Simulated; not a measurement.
Isolated molecules relaxed with PBE0-D4/def2-TZVP; ΔE leaves out vibrations. CCSD(T)/CBS adds triple-zeta CCSD(T) − MP2 to the extrapolated MP2 energy (def2 sets, frozen cores). For Ti outer-core shells are correlated without core-valence functions, which leaves a few kJ/mol of doubt a bond. Scalar relativity is left out up to krypton. Each species was taken in one conformer, which may not be the lowest.

`C[S][Ti]([Cl])([Cl])[Cl]` + `C[Si](O)(F)F` → `C[S][Ti]([OH])([Cl])[Cl]` + `C[Si](F)(F)Cl`  (redistribution)

```json
{"species": "`C[S][Ti]([Cl])([Cl])[Cl]`", "HF/def2-QZVPP energy (Eh)": "-2664.40745"}
{"species": "`C[Si](O)(F)F`", "HF/def2-QZVPP energy (Eh)": "-603.27614"}
{"species": "`C[S][Ti]([OH])([Cl])[Cl]`", "HF/def2-QZVPP energy (Eh)": "-2280.35881"}
{"species": "`C[Si](F)(F)Cl`", "HF/def2-QZVPP energy (Eh)": "-987.31167"}
```

Q: Work out ΔE.

A: ΔE = (-2280.35881) + (-987.31167) − (-2664.40745) − (-603.27614) = 0.01311 Eh = +0.36 eV. CCSD(T)/CBS gives +0.39 eV.

Largest T1 diagnostic among the species: 0.026, so the coupled-cluster value is less sure than usual.

In def2-TZVPP, CCSD(T) changes the Hartree–Fock value by +0.04 eV (the triples alone add +0.05 eV) and MP2 changes it by +0.13 eV.

Wall-clock times of runs on species here: PBE0-D4/def2-TZVP vibrational analysis (3 runs), 60 s to 2.2 min each. They ran on 4 to 8 threads of various AMD EPYC, Arm Neoverse and Intel Xeon processors. Shared hosts; development build.
